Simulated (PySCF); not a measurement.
Si(F)3(NHSiH3) (F3H4NSi2), SMILES N([SiH3])[Si](F)(F)F. Atoms are numbered in the order given.

```xyz
10

F      0.3838     1.6969    -1.2742
Si     0.0262     0.7890     0.0000
F     -1.5567     0.5185     0.0000
F      0.3838     1.6969     1.2742
N      0.7880    -0.7204     0.0000
Si     0.0008    -2.3011     0.0000
H      1.8051    -0.7338     0.0000
H      1.0995    -3.3048     0.0000
H     -0.8490    -2.4792    -1.2086
H     -0.8490    -2.4792     1.2086
```
Charge 0, spin multiplicity 1.

Geometry optimised at B3LYP-D3(BJ)/def2-SVP. One conformer was computed; it need not be the lowest.

Level of theory: PBE/def2-TZVP (PySCF).

ESP charges are fitted to the potential on shells at 1.4 to 2.0 van der Waals radii. Atomic charges (e):

```csv
atom,IAO,ESP fit,meta-Löwdin,Löwdin,Mulliken
F1,-0.50,-0.27,-0.47,0.05,…
Si2,1.80,0.94,1.63,-0.26,…
F3,-0.50,-0.24,-0.47,0.06,…
F4,-0.50,-0.27,-0.47,0.05,…
N5,-0.95,-0.69,-0.80,-0.18,-0.43
Si6,0.72,0.26,0.57,0.19,…
H7,0.29,0.38,0.26,0.19,0.23
H8,-0.11,-0.04,-0.08,-0.03,-0.02
H9,-0.12,-0.03,-0.09,-0.03,-0.02
H10,-0.12,-0.03,-0.09,-0.03,-0.02
```

Task: Some entries are withheld; supply them. (Estimate from the structure and the level; the computed values follow.)

Result: 
- F1, Mulliken: -0.26
- Si2, Mulliken: 0.82
- F3, Mulliken: -0.26
- F4, Mulliken: -0.26
- Si6, Mulliken: 0.22

Task: Give the Mayer and Wiberg (Löwdin basis) orders of the bonds. (Estimate from the structure and the level; the computed values follow.)

Result: 
```
bond     Mayer  Wiberg
-------  -----  ------
F1–Si2    1.19    1.74
Si2–F3    1.15    1.72
Si2–F4    1.19    1.74
Si2–N5    1.23    1.47
N5–Si6    1.06    1.36
N5–H7     0.89    0.87
Si6–H8    0.94    0.96
Si6–H9    0.94    0.96
Si6–H10   0.94    0.96
```
